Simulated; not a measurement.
**Nudged elastic band run: Li24Ag**

Input:

```yaml
crystal:
  lattice:
    - [6.98, 0.0, 0.0]
    - [5.235, 7.403408, 0.0]
    - [0.0, 0.0, 19.403408]
  atoms:
    - { symbol: Li, position: [-0.25, 0.3333333, 0.0515373] }
    - { symbol: Li, position: [0.25, 0.3333333, 0.0515373] }
    - { symbol: Li, position: [-0.25, 0.6666667, 0.0515373] }
    - { symbol: Li, position: [0.25, 0.6666667, 0.0515373] }
    - { symbol: Li, position: [-0.25, 1.0, 0.0515373] }
    - { symbol: Li, position: [0.25, 1.0, 0.0515373] }
    - { symbol: Li, position: [0.00059717, -0.00109183, 0.16632743] }
    - { symbol: Li, position: [0.49943594, 0.00108397, 0.16530659] }
    - { symbol: Li, position: [-0.00062664, 0.33335971, 0.16886665] }
    - { symbol: Li, position: [0.50012032, 0.33436292, 0.16867466] }
    - { symbol: Li, position: [-0.00113016, 0.66570619, 0.16898776] }
    - { symbol: Li, position: [0.50128813, 0.6665894, 0.16763371] }
    - { symbol: Li, position: [-0.24937357, 0.33015576, 0.29008552] }
    - { symbol: Li, position: [0.2502764, 0.33655624, 0.28998772] }
    - { symbol: Li, position: [-0.25096261, 0.66206945, 0.28934768] }
    - { symbol: Li, position: [0.25519887, 0.66320512, 0.28785133] }
    - { symbol: Li, position: [-0.25087325, 0.9969206, 0.28164058] }
    - { symbol: Li, position: [0.25311122, 1.00066823, 0.28067938] }
    - { symbol: Li, position: [0.02071561, -0.00642381, 0.39404801] }
    - { symbol: Li, position: [0.49827704, -0.01864161, 0.39696646] }
    - { symbol: Li, position: [0.01276384, 0.32532195, 0.40891871] }
    - { symbol: Li, position: [0.52193947, 0.29712468, 0.41288048] }
    - { symbol: Li, position: [-1.746e-05, 0.67438493, 0.41024205] }
    - { symbol: Li, position: [0.50265817, 0.6493582, 0.40959841] }
    - { symbol: Ag, position: [0.76817732, 0.98271339, 0.48644444] }
basis:
  ecutwfc: 420.0
kpoints:
  mp_grid: { grid: [4, 4, 1] }
hamiltonian:
  xc: pbe
  dispersion: d3bj
scf:
  occupations: { method: fermi_dirac, width: 0.15 }
  lower_state_search: "off"
neb:
  images: 7
  f_tol: 0.05
  initial_path: linear
  max_iterations: 41
  constraints: [{ sites: [0, 1, 2, 3, 4, 5] }]
  final_atoms:
    - { symbol: Li, position: [-0.25, 0.3333333, 0.0515373] }
    - { symbol: Li, position: [0.25, 0.3333333, 0.0515373] }
    - { symbol: Li, position: [-0.25, 0.6666667, 0.0515373] }
    - { symbol: Li, position: [0.25, 0.6666667, 0.0515373] }
    - { symbol: Li, position: [-0.25, 1.0, 0.0515373] }
    - { symbol: Li, position: [0.25, 1.0, 0.0515373] }
    - { symbol: Li, position: [0.00012032, 0.00102959, 0.16867466] }
    - { symbol: Li, position: [0.49937336, 2.638e-05, 0.16886665] }
    - { symbol: Li, position: [0.00128813, 0.33325607, 0.16763371] }
    - { symbol: Li, position: [0.49886984, 0.33237286, 0.16898776] }
    - { symbol: Li, position: [-0.00056406, 0.66775064, 0.16530659] }
    - { symbol: Li, position: [0.50059717, 0.66557484, 0.16632743] }
    - { symbol: Li, position: [-0.24480113, 0.32987179, 0.28785133] }
    - { symbol: Li, position: [0.24903739, 0.32873612, 0.28934768] }
    - { symbol: Li, position: [-0.24688878, 0.6673349, 0.28067938] }
    - { symbol: Li, position: [0.24912675, 0.66358727, 0.28164058] }
    - { symbol: Li, position: [-0.2497236, 1.00322291, 0.28998772] }
    - { symbol: Li, position: [0.25062643, 0.99682243, 0.29008552] }
    - { symbol: Li, position: [0.02193947, -0.03620865, 0.41288048] }
    - { symbol: Li, position: [0.51276384, -0.00801138, 0.40891871] }
    - { symbol: Li, position: [0.00265817, 0.31602487, 0.40959841] }
    - { symbol: Li, position: [0.49998254, 0.3410516, 0.41024205] }
    - { symbol: Li, position: [-0.00172296, 0.64802506, 0.39696646] }
    - { symbol: Li, position: [0.52071561, 0.66024286, 0.39404801] }
    - { symbol: Ag, position: [1.26817732, 0.64938006, 0.48644444] }
  order_check: true
```

Command:

```bash
$ dft run input.yaml --threads 4 --pin off --max-ram 10240MiB --backend cpu --events-out ev --progress --plain --runs-dir out
```

Output, in part (warnings, iteration lines):

```
NEB end point (image 0): max|allowed force component| = 2.781e-3 eV/Å (the criterion of neb.relax_end_points is 1.000e-2)
NEB end point (image 8): max|allowed force component| = 2.781e-3 eV/Å (the criterion of neb.relax_end_points is 1.000e-2)
NEB iter   1: max|band force component| = 1.641e0 eV/Å  barrier→ = 0.6095 eV  barrier← = 0.6095 eV  Δτ_max = 0.2000 Å  (72 SCF iters)
NEB iter   2: max|band force component| = 7.860e-1 eV/Å  barrier→ = 0.2721 eV  barrier← = 0.2721 eV  Δτ_max = 0.2000 Å  (54 SCF iters)
NEB iter   3: max|band force component| = 2.951e-1 eV/Å  barrier→ = 0.1392 eV  barrier← = 0.1392 eV  CI = image 4  Δτ_max = 0.1185 Å  (53 SCF iters)
NEB iter   4: max|band force component| = 1.180e-1 eV/Å  barrier→ = 0.1201 eV  barrier← = 0.1201 eV  CI = image 4  Δτ_max = 0.1185 Å  (48 SCF iters)
NEB iter   5: max|band force component| = 2.924e-2 eV/Å  barrier→ = 0.1163 eV  barrier← = 0.1163 eV  CI = image 4  Δτ_max = 0.0327 Å  (47 SCF iters)
NEB iter   6: max|band force component| = 1.084e-1 eV/Å  barrier→ = 0.1150 eV  barrier← = 0.1150 eV  CI = image 4  Δτ_max = 0.0345 Å  (7 SCF iters)
NEB iter   7: max|band force component| = 1.418e-2 eV/Å  barrier→ = 0.1149 eV  barrier← = 0.1149 eV  CI = image 4  Δτ_max = 0.0000 Å  (287 SCF iters)
```

It converged. The band force fell under the threshold earlier too, but the program's further tests of the path sent the band on. By the program's own check the climbing image is a first-order saddle point (lowest curvatures found: -0.20 and 0.00 eV/Å²). Limits of this set-up: coarse k mesh, thin slab, slab without dipole correction, a typed lattice constant that wasn't relaxed here.

Final band (atoms are numbered from 1 in the order of the input):

| image | path coordinate (Å) | energy (eV) | Li20–Ag25 (Å) | Li24–Ag25 (Å) |
| --- | --- | --- | --- | --- |
| 0 | 0.00 | 0.000 | 2.57 | 4.44 |
| 1 | 0.55 | 0.003 | 2.61 | 4.15 |
| 2 | 1.10 | 0.024 | 2.69 | 3.60 |
| 3 | 1.66 | 0.085 | 2.80 | 3.16 |
| 4 | 2.21 | 0.115 | 2.93 | 2.94 |
| 5 | 2.82 | 0.079 | 3.22 | 2.77 |
| 6 | 3.43 | 0.017 | 3.77 | 2.67 |
| 7 | 4.05 | 0.001 | 4.31 | 2.59 |
| 8 | 4.66 | 0.000 | 4.56 | 2.56 |

Run time: 13 min on 4 threads of Intel(R) Xeon(R) Platinum 8559C (Emerald Rapids), on a shared host, peak memory 7 GiB.
